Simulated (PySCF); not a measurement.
**Two-component Hartree-Fock for Md⁷⁷⁺ (mendelevium, charge +77)**

Start: [Ar] 3d6; 3d3/2 filled at m_j = -3/2, -1/2, +1/2, +3/2; 3d5/2 filled at m_j = +3/2, +5/2. Calculated with PySCF 2.14 in an even-tempered Gaussian basis (15 s from 31 bohr⁻², ratio 2.8; 13 p from 40 bohr⁻², ratio 2.8; 8 d from 40 bohr⁻², ratio 2.8; 3 f from 130 bohr⁻², ratio 3): generalised Hartree-Fock with the X2C-1e Hamiltonian and a Gaussian nucleus; one run each with spin-orbit coupling (SO) switched off, then screened by Boettger's factors.

```json
{"spinor shell": "1s1/2", "electrons": "2", "ε, spin-free (eV)": "-152751.3", "ε, screened SO (eV)": "-152598.2", "weight of nominal j (screened SO)": "1.000", "rms radius, screened SO (bohr)": "0.0131"}
{"spinor shell": "2s1/2", "electrons": "2", "ε, spin-free (eV)": "-34657.2", "ε, screened SO (eV)": "-34603.3", "weight of nominal j (screened SO)": "1.000", "rms radius, screened SO (bohr)": "0.0532"}
{"spinor shell": "2p1/2", "electrons": "2", "ε, spin-free (eV)": "-29032.6", "ε, screened SO (eV)": "-33708.6", "weight of nominal j (screened SO)": "1.000", "rms radius, screened SO (bohr)": "0.0441"}
{"spinor shell": "2p3/2", "electrons": "4", "ε, spin-free (eV)": "-29032.6", "ε, screened SO (eV)": "-27485.0", "weight of nominal j (screened SO)": "1.000", "rms radius, screened SO (bohr)": "0.0546"}
{"spinor shell": "3s1/2", "electrons": "2", "ε, spin-free (eV)": "-13026.2", "ε, screened SO (eV)": "-13009.6", "weight of nominal j (screened SO)": "1.000", "rms radius, screened SO (bohr)": "0.133"}
{"spinor shell": "3p1/2", "electrons": "2", "ε, spin-free (eV)": "-11433.2", "ε, screened SO (eV)": "-12647.5", "weight of nominal j (screened SO)": "1.000", "rms radius, screened SO (bohr)": "0.125"}
{"spinor shell": "3p3/2", "electrons": "4", "ε, spin-free (eV)": "-11433.2", "ε, screened SO (eV)": "-11014.7", "weight of nominal j (screened SO)": "1.000", "rms radius, screened SO (bohr)": "0.145"}
{"spinor shell": "3d3/2", "electrons": "4", "ε, spin-free (eV)": "-10365.7", "ε, screened SO (eV)": "-10537.1", "weight of nominal j (screened SO)": "0.999", "rms radius, screened SO (bohr)": "0.123"}
{"spinor shell": "3d5/2", "electrons": "2", "ε, spin-free (eV)": "-10365.7", "ε, screened SO (eV)": "-10224.4", "weight of nominal j (screened SO)": "0.999", "rms radius, screened SO (bohr)": "0.127"}
```

| quantity | spin-free | screened SO |
| --- | --- | --- |
| E (hartree) | -28954.83110 | -29129.74113 |
| M_J | 4 | 4 |
| ⟨J²⟩ | 20.000 | 20.001 |
| ⟨L²⟩ | 6.000 | 14.178 |
| ⟨S²⟩ | 6.000 | 2.786 |

Each row is a mean over spinors that exchange with the open shell spreads, by up to 54.506 eV (3p3/2).

Breit and QED terms are absent; they matter most for the inner s and p1/2 levels.

Densities and radii are taken from the X2C orbitals without a picture-change correction, which distorts them close to the nucleus.

Without spin-orbit coupling the j labels of p, d and f shells carry no meaning; the spin-free column gives the mean over the occupied spinors of each nl shell.

Timing: of two timed runs behind this, the shorter needed 8.2 s of wall time and the longer 16 s, on one thread of Arm Neoverse V1. The hosts were shared, so the times are rough. Work shared with other runs, such as the integrals, isn't counted.
